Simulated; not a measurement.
`N#[C][In]([Cl])[Cl]` + CH₃SH → `C[S][In]([Cl])[Cl]` + `C#N` at 400 K and 1 bar (ligand exchange at the In–C bond).

Program: an electronic-structure code. Geometries: PBE0-D4/def2-TZVP. ΔE: electronic, gas phase. CCSD(T)/CBS is the MP2 limit (def2-TZVPP, def2-QZVPP) plus CCSD(T) − MP2 in def2-TZVPP, frozen cores. This one scheme is used for every species. Elements past krypton have def2 core potentials. For In outer-core shells are correlated without core-valence functions, which leaves a few kJ/mol of doubt a bond. Each species was taken in one conformer, which may not be the lowest.

| species | CCSD(T)/CBS energy (Eh) | H − E (kJ/mol) | S (J/(mol·K)) |
| --- | --- | --- | --- |
| `N#[C][In]([Cl])[Cl]` | -1202.20735 | 56.0 | 394.0 |
| CH₃SH | -438.22835 | 138.7 | 269.4 |
| `C[S][In]([Cl])[Cl]` | -1547.13996 | 144.6 | 445.1 |
| `C#N` | -93.32098 | 56.1 | 211.9 |

H − E and S are ideal-gas, rigid-rotor, harmonic terms from PBE0-D4/def2-TZVP, for one conformer and one mirror image of each species. 1 Eh = 2625.50 kJ/mol, R = 8.31446 J/(mol·K).

**Question.** By hand: ΔE, ΔH, ΔS and ΔG.

**Answer.** ΔE = (-1547.13996) + (-93.32098) − (-1202.20735) − (-438.22835) = -0.02524 Eh = -66.3 kJ/mol. Δ(H − E) = 144.6 + 56.1 − 56.0 − 138.7 = 6.0, so ΔH = -60.3 kJ/mol. ΔS = 445.1 + 211.9 − 394.0 − 269.4 = -6.4 J/(mol·K). ΔG = -60.3 − 400 × (-6.4)/1000 = -57.7 kJ/mol.

**Question.** By hand: the equilibrium constant, and the temperature at which ΔG would vanish if ΔH and ΔS stayed fixed.

**Answer.** log₁₀ K = −ΔG/(RT ln 10) = 7.5. ΔG = 0 at ΔH/ΔS = 9422 K, far beyond where these terms or the molecules hold.

The number of gas molecules stays the same, so ΔS is small and ΔH decides. A doubt of 5 kJ/mol in ΔE shifts log₁₀ K by 0.7 here. Other conformers and mirror images would add mixing entropy, several J/(mol·K) or more a flexible species. Modes under 60 cm⁻¹, often nearly free rotors, make the harmonic entropy too high. These are equilibria of isolated gas molecules and say nothing of rates. Largest T1 diagnostic: 0.014 (customary marks: 0.02 for closed shells, 0.045 for open ones).

Wall-clock times of runs on species here (3 to 8 atoms): PBE0-D4/def2-TZVPP single point (4 runs), 0.3 to 4.4 s each; CCSD(T)/def2-QZVPP single point (2 runs), 3.6 to 14 s each; PBE0-D4/def2-TZVP relaxation (4 runs), 1.3 to 99 s each; MP2/def2-QZVPP single point (2 runs), 18 to 20 s each; PBE0-D4/def2-TZVP vibrational analysis (4 runs), 3.6 s to 2.8 min each; CCSD(T)/def2-TZVPP single point (4 runs), 0.6 s to 3.8 min each. They ran on 2 to 4 threads of Arm Neoverse V2 or Intel Xeon 6975P-C (where recorded). Some hosts were shared, and the program was a development build.
